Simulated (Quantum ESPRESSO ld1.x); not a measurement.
All-electron atom: Bk39+ in [Kr] 4d10 4f12. Method: scalar-relativistic Kohn-Sham, LDA (Slater exchange, Perdew-Wang correlation), spin-polarised, spherical densities, point nucleus; open shells are filled with parallel spins first; computed with ld1.x of Quantum ESPRESSO 7.5.

Unscreened Slater integrals over Kohn-Sham orbitals (eV). They are taken over the spin-up orbitals. Empty in this configuration: 5d, 5f, 5p, 5s.

\begin{tabular}{lr}
integral & value \\ \hline
F0(5f,5f) & 38.926 \\
F2(5f,5f) & 19.980 \\
F4(5f,5f) & 13.725 \\
F6(5f,5f) & 10.437 \\
F0(5f,5d) & 39.420 \\
F2(5f,5d) & 20.281 \\
F4(5f,5d) & 13.955 \\
G1(5f,5d) & 24.868 \\
G3(5f,5d) & 16.161 \\
G5(5f,5d) & 11.935 \\
F0(5f,5p) & 40.385 \\
F2(5f,5p) & 20.809 \\
G2(5f,5p) & 19.690 \\
G4(5f,5p) & 13.888 \\
F0(5f,5s) & 41.669 \\
G3(5f,5s) & 15.736 \\
F0(5d,5d) & 40.053 \\
F2(5d,5d) & 20.955 \\
F4(5d,5d) & 14.570 \\
F0(5d,5p) & 41.063 \\
F2(5d,5p) & 21.568 \\
G1(5d,5p) & 27.342 \\
G3(5d,5p) & 17.475 \\
F0(5d,5s) & 42.400 \\
G2(5d,5s) & 20.317 \\
F0(5p,5p) & 42.216 \\
F2(5p,5p) & 22.520 \\
F0(5p,5s) & 43.723 \\
G1(5p,5s) & 28.877 \\
F0(5s,5s) & 45.515 \\
\end{tabular}

The calculation behind this took 1 s of wall time on one thread (processor not recorded).
